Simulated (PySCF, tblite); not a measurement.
Isomers of C3H5NO2Si, one GFN2-xTB conformer each. Single-point energies are computed at PBE0/pcSseg-1 (PySCF, gas phase, no added dispersion term), electronic only.

```json
{"SMILES": "O[SiH2]c1ccon1", "GFN2-xTB relative energy (kcal/mol)": "16.7"}
{"SMILES": "C=N[Si@]1(O)C=CO1", "GFN2-xTB relative energy (kcal/mol)": "22.2"}
{"SMILES": "N#CCC(=O)O[SiH3]", "GFN2-xTB relative energy (kcal/mol)": "0.0"}
```

Conformers: `[OH:1][SiH2:2][c:3]1[cH:4][cH:5][o:6][n:7]1` with H–O1–Si2–C3 0°, O1–Si2–C3–C4 180°; `[CH2:1]=[N:2][Si@:3]1([OH:4])[CH:5]=[CH:6][O:7]1` with C1–N2–Si3–O4 122°, N2–Si3–O4–H 140°; `[N:1]#[C:2][CH2:3][C:4](=[O:5])[O:6][SiH3:7]` with C2–C3–C4–O5 -126°, C3–C4–O6–Si7 -178°.

Q: What does PBE0/pcSseg-1 give for the same structures?

A: 
| SMILES | PBE0/pcSseg-1 E (Eh) | PBE0/pcSseg-1 (kcal/mol) | GFN2-xTB (kcal/mol) | point group |
| --- | --- | --- | --- | --- |
| C=N[Si@]1(O)C=CO1 | -611.51660 | 0.0 | 22.2 | C1 |
| N#CCC(=O)O[SiH3] | -611.51019 | 4.0 | 0.0 | C1 |
| O[SiH2]c1ccon1 | -611.47721 | 24.7 | 16.7 | Cs |

GFN2-xTB puts N#CCC(=O)O[SiH3] lowest instead; measured from each level's own lowest isomer, the values differ by up to 22.2 kcal/mol (C=N[Si@]1(O)C=CO1: 22.2 against 0.0). As drawn, the lowest has a four-membered ring, a C=N bond and a C=C bond outside aromatic rings, which the highest lacks; the highest has an aromatic ring and an N–O linkage, which the lowest lacks.

Q: Which frontier levels, dipoles and rotational constants go with these structures?

A: 
| SMILES | HOMO (eV, PBE0/pcSseg-1) | LUMO (eV) | dipole (D) | A, B, C (MHz) |
| --- | --- | --- | --- | --- |
| C=N[Si@]1(O)C=CO1 | -6.66 | -1.19 | 1.83 | 3528, 1977, 1593 |
| N#CCC(=O)O[SiH3] | -8.73 | -0.68 | 3.09 | 4010, 1368, 1099 |
| O[SiH2]c1ccon1 | -8.03 | -0.74 | 2.90 | 6258, 1411, 1167 |

Q: What happens when harmonic zero-point energies from GFN2-xTB frequencies are added?

A: 
| SMILES | ZPE (kcal/mol) | electronic (kcal/mol) | with ZPE (kcal/mol) |
| --- | --- | --- | --- |
| C=N[Si@]1(O)C=CO1 | 49.2 | 0.0 | 0.0 |
| N#CCC(=O)O[SiH3] | 45.8 | 4.0 | 0.7 |
| O[SiH2]c1ccon1 | 47.9 | 24.7 | 23.5 |

The zero-point energies span 3.4 kcal/mol. The order is unchanged.

Q: As an exercise, what shares would exp(−E/RT) give at 1000 K from these electronic energies alone (no entropy, no degeneracies)?

A: RT = 1.987 kcal/mol: C=N[Si@]1(O)C=CO1 88.3 %, N#CCC(=O)O[SiH3] 11.7 %, O[SiH2]c1ccon1 under 0.1 %.

Wall times with 12 atoms in the input: PBE0/pcSseg-1 NMR shielding in PySCF (3 runs), 24 to 39 s each. They ran on one thread of Arm Neoverse N1 or Intel Xeon Platinum 8259CL. The times give a sense of scale. The hosts were shared with other jobs.
